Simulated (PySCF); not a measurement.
CH$_{3}$AlF$_{2}$ (SMILES [CH3][Al]([F])[F]), singlet, at a GFN2-xTB geometry (such geometries of metal compounds can be far from the true shape); MP2/6-31G run with PySCF.

A correct input:

PySCF was given this input:
```python
from pyscf import gto, scf, mp

mol = gto.Mole()
mol.atom = '''
Al
C  1 1.972663
H  2 1.090027 1 111.232230
H  2 1.089170 3 108.368095 1 121.852595
H  2 1.089955 4 108.458217 3 -115.548184
F  1 1.649938 2 123.259096 4 -1.291936
F  1 1.649752 6 113.397371 2 179.989113
'''
mol.basis = '6-31g'
mol.verbose = 4
mol.build()

mf = scf.RHF(mol)
mf.kernel()

pt = mp.MP2(mf)
pt.kernel()
print('E(MP2) = %.10f' % pt.e_tot)
mf.analyze()
```

It converges to -480.85511 Eh.

Edit:
```diff
 H  2 1.090027 1 111.232230
-H  2 1.089170 3 108.368095 1 121.852595
+H  2 1.089170 3 1.891380 1 121.852595
 H  2 1.089955 4 108.458217 3 -115.548184
```

Problem. What happens when this is run?

Solution. The angle in row 4 of the Z-matrix is in radians. The run ends without an error, but with the wrong result: -467.51083 Eh against -480.85511 Eh for the correct input (13.34 Eh). Signs: nuclear repulsion 168.80 Eh in place of 154.89 Eh; MP2 correlation energy -0.3666 Eh in place of -0.3806 Eh.

Edit:
```diff
 H  2 1.090027 1 111.232230
-H  2 1.089170 3 108.368095 1 121.852595
+H  7 1.089170 3 108.368095 1 121.852595
 H  2 1.089955 4 108.458217 3 -115.548184
```

Problem. What does the program do after this edit?

Solution. Row 4 of the Z-matrix refers to an atom that comes later. The program stops before any SCF cycle: `IndexError: list index out of range`.

Edit:
```diff
 mf = scf.RHF(mol)
+mf.max_cycle = 4
 mf.kernel()
```

Problem. What happens when this is run?

Solution. max_cycle is too small for the SCF. The run doesn't converge: `SCF not converged.`.
